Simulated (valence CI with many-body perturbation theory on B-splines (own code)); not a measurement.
Values are calculated unless marked as measured or tabulated.
Sensitivity of CI+MBPT for Lv⁷⁷⁺

Method: relativistic CI+MBPT: three valence electrons over a frozen Dirac-Fock core [Kr], a basis of 6 s, 6 p, 5 d, 5 f, 1 g functions for each j, with the one-electron correlation potential Σ1, the two-electron term Σ2, the three-electron term Σ3, Breit, model QED; selected CI, second order for the rest, scaled by the run's own slope (own B-spline code, finite nucleus).

No measured spectrum was set against this ion. As an estimate, large intervals hold to a few tenths of a per cent, small ones and those within an open d or f shell to about a per cent. The list stops below the first excitations out of the core. Only levels of the ground parity were solved; by the run's estimate the other parity begins above the list, which can be wrong where configurations are misplaced. The start configuration was taken from a lighter ion of the sequence.

The reference run has the lowest level (4d3/2^3) J=3/2 and an ionisation energy of 6290.43 eV. Its largest variational space holds 2131 state functions.

Levels are named by their leading jj configuration (3d3/2^4 stands for four electrons in 3d with j = 3/2), which in mixed levels can hold well under half, so a name can repeat and another be missing. Letters in brackets count levels of one name in rising energy.

Changed runs:
A. factor on the speed of light 1 → 100; QED terms on → off
B. size limit of the variational space 10000 → 3000; second order for the rest on → off; averaging of valence orbitals over low configurations on → off
C. size limit of the variational space 10000 → 1500; second order for the rest on → off; scale of Σ1 1 → 0.8
D. Davidson tolerance 2e-05 → 0.03 (bad on purpose)

Excitation energies of the reference run in cm⁻¹, and shifts in cm⁻¹:

```
                    Level  Reference       B      C     D
(4d3/2^2 4d5/2) J=5/2 [a]    1485830     +48   -581     0
    (4d3/2^2 4d5/2) J=3/2    1516800     +22   -583     0
    (4d3/2^2 4d5/2) J=9/2    1544980     +10   -586     0
    (4d3/2^2 4d5/2) J=7/2    1550830    +8.3   -581     0
    (4d3/2^2 4d5/2) J=1/2    1550840    -2.9   -587     0
(4d3/2^2 4d5/2) J=5/2 [b]    1698470     -70   -580  +0.1
   Ionisation energy (eV)    6290.43  +0.013  -0.68     0
```

Run A ends with another lowest level, (4d3/2^2 4d5/2) J=3/2, and an ionisation energy of 6101.55 eV.

Of two timed runs behind this, the shorter took 27 s of wall time and the longer 28 s, on one thread of Arm Neoverse V2. The hosts were shared with other jobs, which can slow a run.
